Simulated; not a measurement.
Excited configurations of Hs III: one electron is placed in a higher orbital outside [Rn] 5f14 6d4 7s1. The ground configuration is [Rn] 5f14 6d5 7s1. Method: scalar-relativistic Kohn-Sham, LDA (Slater exchange, Perdew-Wang correlation), spin-polarised, spherical densities, finite nucleus; open shells are filled with parallel spins first (spin-orbit coupling, left out, can overturn this in heavy ions); Fermi nuclear charge, rms radius 5.97 fm (estimated from 0.836 A^(1/3) + 0.57 fm); computed with a radial shooting solver on a logarithmic mesh with Libxc functionals. Excitation = E - E(ground); binding = E(ion) - E, where the ion is the core of charge +3; n* = 3/sqrt(2 binding) in atomic units, and the quantum defect is n - n*.

outer orbital	excitation (eV)	binding (eV)	eigenvalue (eV)	<r> (bohr)
6f	20.774	9.159	-6.979	4.571
7p	10.317	19.616	-16.382	3.197
7d	18.792	11.141	-9.208	4.819
7f	23.996	5.937	-4.926	8.663

The Delta-SCF ionisation energy is 29.933 eV (NIST Atomic Spectra Database: 29.3 eV, semi-empirical). Self-interaction in the functional shifts the binding energies and quantum defects, so they are the method's values and not measured ones. Open shells are spherical and high-spin; term and fine-structure splittings are not resolved. Spin-orbit splitting is averaged out at the scalar-relativistic level.

Timing: 6 timed runs behind this took 0.44 to 0.5 s of wall time each (median 0.47 s), on one thread (processor not recorded).
